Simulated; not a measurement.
Two structures of CH6Cl2Si, singlet, reached by relaxing down either side of one saddle point (PBE0-D4/def2-TZVP). Energies are electronic, without zero-point energy. Basis: def2-TZVPP and def2-QZVPP; cores frozen in the correlated methods. Extrapolation: Hartree–Fock as exp(−7.88 √X), correlation as X^−2.97. First:

Si1  (0.108, 0.900, -0.782)
C2  (1.226, -0.303, 0.064)
Cl3  (-1.279, -0.111, -1.902)
Cl4  (-0.876, 2.034, 0.613)
H5  (0.814, 1.829, -1.687)
H6  (-2.131, -1.634, 1.733)
H7  (-2.225, -1.072, 1.251)
H8  (0.650, -0.961, 0.718)
H9  (1.964, 0.231, 0.667)
H10  (1.749, -0.913, -0.675)
(Å)

Second:

Si1  (-1.374, 1.123, -0.739)
C2  (1.476, -1.205, 0.792)
Cl3  (-2.422, 0.724, -2.444)
Cl4  (-2.020, 2.874, 0.087)
H5  (0.051, 1.271, -1.090)
H6  (0.545, -1.553, 1.239)
H7  (-1.619, 0.034, 0.225)
H8  (2.304, -1.803, 1.170)
H9  (1.638, -0.159, 1.052)
H10  (1.422, -1.307, -0.292)
(Å)

Task: Which bonds change from the first to the second?

Result: CH₄Cl₂Si ([CH3][SiH]([Cl])[Cl]) + H₂ → SiH₂Cl₂ ([Cl][SiH2][Cl]) + CH₄; bonds formed: Si1–H7, C2–H6; bonds broken: Si1–C2, H6–H7.

Task: Give the saddle point's structure and its height above each. (Judge from chemistry; the value comes from the calculation.)

Result: The calculation gives: 3.112 eV above the first and 3.236 eV above the second (CCSD(T) at an estimated basis limit (MP2 extrapolated from triple and quadruple zeta, plus CCSD(T) − MP2 in triple zeta)).
Si1  (-0.584, 0.591, -0.410)
C2  (0.969, -0.609, 0.364)
Cl3  (-1.655, -0.190, -1.994)
Cl4  (-1.216, 2.163, 0.771)
H5  (0.451, 1.312, -1.189)
H6  (-0.399, -0.638, 0.606)
H7  (-1.479, -0.389, 0.566)
H8  (0.946, -1.444, 1.078)
H9  (1.592, 0.181, 0.786)
H10  (1.377, -0.977, -0.577)
(Å)

T1 diagnostic: at most 0.010. The start structure is not quite a true minimum (one mode of 63i cm⁻¹).

Labels in which every atom is bracketed show which atoms are joined, not bond orders.

For scale, one of the runs: CCSD(T)/def2-TZVPP, 241 basis functions, launched by `dft run in.yaml --threads 4 --pin off --events-out ev --progress --plain --max-ram 9574MiB`. Time: 26 s of wall clock on 4 CPU threads of an AMD EPYC 9R45; the host was shared. Peak host memory: 4.3 GiB.
